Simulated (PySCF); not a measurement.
Isomers of C2H5NSi. Gas-phase values, no solvent. One relaxed conformer stands for each flexible species; it need not be the lowest. Strings in code marks are SMILES.

Level of theory: M06-2X/def2-TZVP // B3LYP-D3(BJ)/def2-TZVP (PySCF 2.14.0). Delta-SCF ions had no search for a lower state. Excitations are Tamm–Dancoff values on a coarser integration grid. The basis has no diffuse functions, so Rydberg states are missing or too high.

```tsv
species	vertical ionisation energy (Delta-SCF) (eV)	HOMO–LUMO gap (eV)	S1 excitation (TDA) (eV)	T1 excitation (TDA) (eV)
`N#CC[SiH3]`	11.40	10.85	7.12	6.57
`C=NC=[SiH2]` (C–N–C–Si torsion 180°)	8.10	6.03	4.15	2.11
`[SiH3]C#CN`	8.97	8.94	4.92	4.77
`N[SiH2]C#C`	10.16	9.65	5.67	5.21
```
